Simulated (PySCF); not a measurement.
# Telling isomers of C₅H₈O₃ apart by NMR

- geometry from GFN2-xTB
- GIAO PBE0/pcSseg-1 shieldings
- code: PySCF
- averaged over atoms made equivalent by symmetry, fast rotation or ring inversion, non-relativistic, one conformer, no solvent model

δ = σ(ref) − σ, references computed at the same level: ¹H (σ = 31.72 ppm), ¹³C (σ = 186.93 ppm) vs TMS. Where no couplings were computed, multiplicities follow the n + 1 count of equivalent neighbours, and m marks all less simple cases (inequivalent or close neighbours, rings, F or P nearby). Shifts are as computed. Against solution values, carbons near 30 ppm lie about +3 ppm off and those near 130 ppm about +5 ppm. Of 1211 compounds with measured shifts, 218 miss one by over three times the rms of a fit or turn the order of signals round; such compounds aren't used in these exercises.

(1) Tabulate the signals of `CC1(C)COC(=O)O1`, `C=C(OC)C(=O)OC` and their relative energies.

(2) What is the quickest way to tell CC1(C)COC(=O)O1 from C=C(OC)C(=O)OC?

Answers

(1) 
```tsv
SMILES	carbon types	δC	δH	E rel. (kcal/mol)
CC1(C)COC(=O)O1	2×C 1×CH2 2×CH3	158.4, 79.7, 77.7, 30.5	4.10 (s, 2H), 1.43 (s, 6H)	0.0
C=C(OC)C(=O)OC	2×C 1×CH2 2×CH3	170.3, 161.3, 97.9, 56.4, 53.9	5.81 (br s, 1H), 4.50 (br s, 1H), 3.94 (s, 3H), 3.73 (s, 3H)	36.0
```

Energies are electronic energies at PBE0/pcSseg-1 on these geometries, without zero-point or thermal terms, each for the one conformer computed, which needn't be the lowest.

(2) Count the carbon signals: 4 against 5. The first has a fully substituted sp3 carbon bonded to O (C) at 79.7 ppm, the second a methyl carbon bonded to O (CH3) at 56.4 ppm. Their most deshielded carbons lie at 158.4 and 170.3 ppm. In the proton spectra the most deshielded non-exchanging signals are 4.10 (s, 2H) and 5.81 (br s, 1H).

Run times: of two timed runs behind this (PBE0/pcSseg-1 NMR shielding; inputs of 16 atoms), the shorter needed 20 s of wall time and the longer 35 s, on one thread of Arm Neoverse V1 (where recorded). Some hosts were shared with other jobs, which can slow a run.
